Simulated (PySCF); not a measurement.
Isomers of C5H13NSi.

All values: B3LYP/def2-SVPD (PySCF) at GFN2-xTB geometries, gas phase, one conformer each. Core orbitals are frozen in the response; Δα² is half the sum of the squared differences of the principal polarisabilities.

Problem. Rank by mean static polarisability, highest first.
A. `[CH3:1][CH2:2][C@H:3]1[CH2:4][Si@@H:5]([NH2:6])[CH2:7]1` with C1–C2–C3–C4 177°, C4–Si5–N6–H 156° and -70°, C2–C3–C4–Si5 136°, C3–C4–Si5–N6 -121°, C4–Si5–C7–C3 10°, C2–C3–C7–Si5 -135°
B. `[CH2:1]=[CH:2][Si@H:3]([CH2:4][CH3:5])[NH:6][CH3:7]` with C1–C2–Si3–C4 -99°, C2–Si3–C4–C5 58°, C2–Si3–N6–C7 -58°
C. `[CH2:1]=[CH:2][CH2:3][SiH2:4][N:5]([CH3:6])[CH3:7]` with C1–C2–C3–Si4 109°, C2–C3–Si4–N5 -168°, C3–Si4–N5–C6 -37°
D. `[CH3:1][C:2]1([SiH2:3][NH2:4])[CH2:5][CH2:6][CH2:7]1` with C1–C2–Si3–N4 66°, C2–Si3–N4–H -46° and 177°, C1–C2–C5–C6 129°, C2–C5–C6–C7 -13°, C5–C6–C7–C2 13°, C1–C2–C7–C6 -130°

Solution. C (14.63 Å³), B (14.26 Å³), A (13.82 Å³), D (13.59 Å³).

Problem. Rank by polarisability anisotropy Δα, lowest first.
A. `[CH3:1][NH:2][Si@H:3]1[CH2:4][C@@H:5]([CH3:6])[CH2:7]1` with C1–N2–Si3–C4 176°, N2–Si3–C4–C5 134°, Si3–C4–C5–C6 -136°, C4–C5–C7–Si3 13°, N2–Si3–C7–C5 -121°
B. `[CH2:1]=[CH:2][CH2:3][SiH2:4][N:5]([CH3:6])[CH3:7]` with C1–C2–C3–Si4 109°, C2–C3–Si4–N5 -168°, C3–Si4–N5–C6 -37°
C. `[CH3:1][C:2]1([SiH2:3][NH2:4])[CH2:5][CH2:6][CH2:7]1` with C1–C2–Si3–N4 66°, C2–Si3–N4–H -46° and 177°, C1–C2–C5–C6 129°, C2–C5–C6–C7 -13°, C5–C6–C7–C2 13°, C1–C2–C7–C6 -130°
D. `[CH3:1][SiH2:2][N:3]1[CH2:4][CH2:5][CH2:6][CH2:7]1` with C1–Si2–N3–C4 167°, Si2–N3–C4–C5 -168°, N3–C4–C5–C6 -39°, C4–C5–C6–C7 36°, C5–C6–C7–N3 -21°
E. `[CH3:1][CH2:2][C@H:3]1[CH2:4][Si@@H:5]([NH2:6])[CH2:7]1` with C1–C2–C3–C4 177°, C4–Si5–N6–H 156° and -70°, C2–C3–C4–Si5 136°, C3–C4–Si5–N6 -121°, C4–Si5–C7–C3 10°, C2–C3–C7–Si5 -135°
F. `[NH2:1][SiH:2]1[CH2:3][CH2:4][CH2:5][CH2:6][CH2:7]1` with H–N1–Si2–C3 -168° and 55°, N1–Si2–C3–C4 76°, Si2–C3–C4–C5 54°, C3–C4–C5–C6 -71°, C4–C5–C6–C7 71°

Solution. C (1.55 Å³), F (1.80 Å³), D (3.38 Å³), E (3.99 Å³), A (4.66 Å³), B (5.49 Å³).

Problem. Rank by HOMO energy, highest first.
A. `[CH3:1][C@@H:2]1[CH2:3][CH2:4][CH2:5][N:6]1[SiH3:7]` with C1–C2–C3–C4 -125°, C2–C3–C4–C5 26°, C3–C4–C5–N6 -39°, C4–C5–N6–Si7 -155°
B. `[NH2:1][SiH:2]1[CH2:3][CH2:4][CH2:5][CH2:6][CH2:7]1` with H–N1–Si2–C3 -168° and 55°, N1–Si2–C3–C4 76°, Si2–C3–C4–C5 54°, C3–C4–C5–C6 -71°, C4–C5–C6–C7 71°
C. `[CH3:1][CH2:2][C@H:3]1[CH2:4][Si@H:5]([NH2:6])[CH2:7]1` with C1–C2–C3–C4 178°, C4–Si5–N6–H -46° and 93°, C2–C3–C4–Si5 131°, C3–C4–Si5–N6 101°, C4–Si5–C7–C3 7°, C2–C3–C7–Si5 -131°
D. `[CH2:1]=[CH:2][Si@H:3]([CH2:4][CH3:5])[NH:6][CH3:7]` with C1–C2–Si3–C4 -99°, C2–Si3–C4–C5 58°, C2–Si3–N6–C7 -58°
E. `[CH2:1]=[CH:2][CH2:3][SiH2:4][N:5]([CH3:6])[CH3:7]` with C1–C2–C3–Si4 109°, C2–C3–Si4–N5 -168°, C3–Si4–N5–C6 -37°
F. `[CH3:1][SiH2:2][N:3]1[CH2:4][CH2:5][CH2:6][CH2:7]1` with C1–Si2–N3–C4 167°, Si2–N3–C4–C5 -168°, N3–C4–C5–C6 -39°, C4–C5–C6–C7 36°, C5–C6–C7–N3 -21°

Solution. F (-5.79 eV), A (-5.96 eV), E (-6.08 eV), D (-6.38 eV), C (-6.71 eV), B (-6.97 eV).

All values together:

```tsv
SMILES	μ (D)	HOMO (eV)	LUMO (eV)	α (Å³)	Δα (Å³)
CC1([SiH2]N)CCC1	0.94	-7.06	0.13	13.59	1.55
C=CCCCN[SiH3]	1.39	-6.06	0.15	14.22	3.20
CC[C@H]1C[Si@@H](N)C1	1.12	-6.91	0.19	13.82	3.99
C=CC[SiH2]N(C)C	1.14	-6.08	0.01	14.63	5.49
C[SiH2]N1CCCC1	1.10	-5.79	0.31	13.70	3.38
C[C@@H]1CCCN1[SiH3]	1.11	-5.96	0.24	13.66	2.69
C=C[Si@H](CC)NC	0.61	-6.38	-0.51	14.26	3.43
C[C@@H]1CCN([SiH3])C1	1.05	-6.01	0.17	13.71	2.64
N[SiH]1CCCCC1	0.69	-6.97	0.26	13.41	1.80
CN[Si@H]1C[C@@H](C)C1	1.00	-6.32	0.32	13.90	4.66
CC[C@@H]1CC[SiH2]N1	0.85	-6.29	0.27	13.72	3.41
CC[C@H]1C[Si@H](N)C1	1.15	-6.71	0.24	13.81	4.24
```

Conformers: `[CH3:1][C:2]1([SiH2:3][NH2:4])[CH2:5][CH2:6][CH2:7]1` with C1–C2–Si3–N4 66°, C2–Si3–N4–H -46° and 177°, C1–C2–C5–C6 129°, C2–C5–C6–C7 -13°, C5–C6–C7–C2 13°, C1–C2–C7–C6 -130°; `[CH2:1]=[CH:2][CH2:3][CH2:4][CH2:5][NH:6][SiH3:7]` with C1–C2–C3–C4 130°, C2–C3–C4–C5 -67°, C3–C4–C5–N6 67°, C4–C5–N6–Si7 -142°; `[CH3:1][CH2:2][C@H:3]1[CH2:4][Si@@H:5]([NH2:6])[CH2:7]1` with C1–C2–C3–C4 177°, C4–Si5–N6–H 156° and -70°, C2–C3–C4–Si5 136°, C3–C4–Si5–N6 -121°, C4–Si5–C7–C3 10°, C2–C3–C7–Si5 -135°; `[CH2:1]=[CH:2][CH2:3][SiH2:4][N:5]([CH3:6])[CH3:7]` with C1–C2–C3–Si4 109°, C2–C3–Si4–N5 -168°, C3–Si4–N5–C6 -37°; `[CH3:1][SiH2:2][N:3]1[CH2:4][CH2:5][CH2:6][CH2:7]1` with C1–Si2–N3–C4 167°, Si2–N3–C4–C5 -168°, N3–C4–C5–C6 -39°, C4–C5–C6–C7 36°, C5–C6–C7–N3 -21°; `[CH3:1][C@@H:2]1[CH2:3][CH2:4][CH2:5][N:6]1[SiH3:7]` with C1–C2–C3–C4 -125°, C2–C3–C4–C5 26°, C3–C4–C5–N6 -39°, C4–C5–N6–Si7 -155°; `[CH2:1]=[CH:2][Si@H:3]([CH2:4][CH3:5])[NH:6][CH3:7]` with C1–C2–Si3–C4 -99°, C2–Si3–C4–C5 58°, C2–Si3–N6–C7 -58°; `[CH3:1][C@@H:2]1[CH2:3][CH2:4][N:5]([SiH3:6])[CH2:7]1` with C1–C2–C3–C4 -98°, C2–C3–C4–N5 3°, C3–C4–N5–Si6 170°, C4–N5–C7–C2 42°; `[NH2:1][SiH:2]1[CH2:3][CH2:4][CH2:5][CH2:6][CH2:7]1` with H–N1–Si2–C3 -168° and 55°, N1–Si2–C3–C4 76°, Si2–C3–C4–C5 54°, C3–C4–C5–C6 -71°, C4–C5–C6–C7 71°; `[CH3:1][NH:2][Si@H:3]1[CH2:4][C@@H:5]([CH3:6])[CH2:7]1` with C1–N2–Si3–C4 176°, N2–Si3–C4–C5 134°, Si3–C4–C5–C6 -136°, C4–C5–C7–Si3 13°, N2–Si3–C7–C5 -121°; `[CH3:1][CH2:2][C@@H:3]1[CH2:4][CH2:5][SiH2:6][NH:7]1` with C1–C2–C3–C4 -171°, C2–C3–C4–C5 -162°, C3–C4–C5–Si6 36°, C4–C5–Si6–N7 -19°, C5–Si6–N7–C3 -4°; `[CH3:1][CH2:2][C@H:3]1[CH2:4][Si@H:5]([NH2:6])[CH2:7]1` with C1–C2–C3–C4 178°, C4–Si5–N6–H -46° and 93°, C2–C3–C4–Si5 131°, C3–C4–Si5–N6 101°, C4–Si5–C7–C3 7°, C2–C3–C7–Si5 -131°.

Time and hardware: 12 timed runs behind this (TDDFT B3LYP/def2-SVPD; inputs of 20 atoms) took 47 s to 1.8 min of wall time each (median 69 s), on one thread of various Arm Neoverse processors. The hosts were shared with other jobs.
